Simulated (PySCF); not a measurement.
**In(iPr)3: computed shieldings and shifts**

In(iPr)3, C9H21In, point group C1.

Bonds: In1-C2, In1-C12, In1-C22, C2-C3, C2-C4, C12-C13, C12-C14, C22-C23, C22-C24. C2 carries H5; C3 carries H6, H7, H8; C4 carries H9, H10, H11; C12 carries H15; C13 carries H16, H17, H18; C14 carries H19, H20, H21; C22 carries H25; C23 carries H26, H27, H28; C24 carries H29, H30, H31.

GIAO calculations in PySCF 2.14.0 with density-fitted response routines on the PBE0-D3(BJ)/def2-SVP structure: isolated species, scalar relativity only through the core potential, equivalent atoms averaged; basis pcSseg-1 (def2-TZVP on In).

Question: Give the isotropic shieldings (ppm) with B3LYP, PBE0.

Answer: 
| atoms | environment | B3LYP | PBE0 |
| --- | --- | --- | --- |
| C2/C12/C22 | carbon bonded to 2 C, In, H | 154.9 | 163.6 |
| C3/C4/C13/C14/C23/C24 | carbon bonded to C, 3 H | 155.7 | 161.8 |
| H5/H15/H25 | hydrogen on a carbon bonded to 2 C, In | 29.72 | 29.69 |
| H6/H7/H8/H9/H10/H11/H16/H17/H18/H19/H20/H21/H26/H27/H28/H29/H30/H31 | hydrogen on a carbon bonded to C | 30.11 | 30.03 |
| HOMO–LUMO gap (eV) | – | 4.62 | 5.07 |

Question: And the chemical shifts, against references computed in the same way?

Answer: 
```tsv
atoms	nucleus, reference	B3LYP	PBE0
C2/C12/C22	$^{13}$C, TMS	24.4	20.8
C3/C4/C13/C14/C23/C24	$^{13}$C, TMS	23.5	22.7
H5/H15/H25	$^{1}$H, TMS	1.66	1.58
H6/H7/H8/H9/H10/H11/H16/H17/H18/H19/H20/H21/H26/H27/H28/H29/H30/H31	$^{1}$H, TMS	1.27	1.24
```

Question: Which part of the shielding of C2/C12/C22 depends on the functional?

Answer: Diamagnetic: B3LYP 250, PBE0 249 ppm; paramagnetic: B3LYP -95, PBE0 -86 ppm. The diamagnetic part, set mainly by inner electrons, hardly moves; the paramagnetic part goes with low-lying magnetically allowed excitations and carries the spread.

In is described by an effective core potential, so it has no shielding of its own here; spin–orbit effects on the atoms bonded to it, which can be large, are absent, and the values of these neighbours are rough.

Wall time of the runs with 31 atoms in the input: B3LYP/pcSseg-1 In:def2-TZVP NMR shielding, 42 s; PBE0/pcSseg-1 In:def2-TZVP NMR shielding, 53 s. They ran on 2 threads of Intel Xeon 6975P-C. This isn't a like-for-like benchmark. The hosts were shared with other jobs, which can slow a run.
